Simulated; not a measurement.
CH₉NOSi, closed shell: a trajectory.

in.yaml

```yaml
crystal:
  periodic: [false, false, false]
  atoms:
    - {symbol: Si, position_ang: [-1.190642, 0.624427, 0.430079]}
    - {symbol: O, position_ang: [-0.365206, -0.768004, 0.090408]}
    - {symbol: C, position_ang: [-0.628999, -1.501452, -1.081956]}
    - {symbol: H, position_ang: [-2.649274, 0.330398, 0.287846]}
    - {symbol: H, position_ang: [-0.862738, 1.717086, -0.521050]}
    - {symbol: H, position_ang: [-0.895266, 0.996001, 1.828679]}
    - {symbol: H, position_ang: [1.734413, 0.106592, 0.612374]}
    - {symbol: N, position_ang: [1.939330, 1.084745, 0.780950]}
    - {symbol: H, position_ang: [-0.079180, -2.443203, -1.030898]}
    - {symbol: H, position_ang: [-0.304344, -0.957980, -1.977486]}
    - {symbol: H, position_ang: [-1.696784, -1.729524, -1.183695]}
    - {symbol: H, position_ang: [2.392792, 1.154735, 1.683051]}
    - {symbol: H, position_ang: [2.605796, 1.386278, 0.081501]}
basis:
  gaussian: {orbitals: def2-SVP}
hamiltonian: {xc: pbe0, dispersion: d4}
md: {n_steps: 30, timestep: 0.25, temperature: 500, ensemble: nvt, seed: 401, initial_velocities: maxwell_boltzmann}
```

Launched with

```bash
dft run in.yaml --threads 4 --pin off --events-out ev --progress --plain --max-ram 9574MiB
```

Output of the program:

```
Error: YAML parse error: error: line 20 column 63: unknown variant `nvt`, expected one of nve, nve_milne, nvt_langevin, nvt_nose_hoover, npt_langevin
  --> <input>:20:63
   |
18 |   gaussian: {orbitals: def2-SVP}
19 | hamiltonian: {xc: pbe0, dispersion: d4}
20 | md: {n_steps: 30, timestep: 0.25, temperature: 500, ensemble: nvt, seed: 401, initial_velocities: maxwell_boltzmann}
   |                                                               ^ unknown variant `nvt`, expected one of nve, nve_milne, nvt_langevin, nvt_nose_hoover, npt_langevin
```

The run took about 0.05 s on 4 CPU threads of an Arm Neoverse V2 (shared host).


The program refused the input. The ensemble's name is not one that the program knows.